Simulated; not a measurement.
Reactions of `C[SiH](Cl)[SnH3]`.

Calculated with an electronic-structure code (gas phase, PBE0-D4/def2-TZVP geometries, no zero-point term in ΔE). CBS: MP2 limit from def2 TZ/QZ plus the TZ coupled-cluster correction, frozen cores. This one scheme is used for every species. Functionals use def2-TZVPP. B3LYP here is the variant with VWN-RPA as its local correlation; programs differ in this. Elements past krypton have def2 core potentials. For Sn outer-core shells are correlated without core-valence functions, which leaves a few kJ/mol of doubt a bond. Each species was taken in one conformer, which may not be the lowest.

```
                                                               reaction  CCSD(T)/CBS(def2) (kJ/mol)
`C[SiH](Cl)[SnH3]` + `FC[SiH2]F` → `F[SiH2][CH](F)[SnH3]` + `C[SiH2]Cl`                          47
                    `C[SiH](Cl)[SnH3]` + H₂S → `C[SiH](S)Cl` + `[SnH4]`                         -37
               `C[SiH](Cl)[SnH3]` + `CCO` → `CC[O][SnH3]` + `C[SiH2]Cl`                           6
    `C[SiH](Cl)[SnH3]` + `OC[SiH2]F` → `C[SiH](F)[SnH3]` + `OC[SiH2]Cl`                           ?
```

**Question.** Fill in the missing values. (Best estimate.)

**Answer.** The calculation gave: `C[SiH](Cl)[SnH3]` + `OC[SiH2]F` → `C[SiH](F)[SnH3]` + `OC[SiH2]Cl`: +3.6 kJ/mol.

Largest T1 diagnostic: 0.013, for `[SnH4]`.

Wall times of runs on species here (3 to 12 atoms): PBE0-D4/def2-TZVPP single point (12 runs), 0.25 to 5.5 s each; PBE0-D4/def2-TZVP vibrational analysis (10 runs), 2.9 s to 3.2 min each. They ran on 2 to 4 threads of various AMD EPYC and Arm Neoverse processors (where recorded). Some hosts were shared with other jobs. The program was a development build.
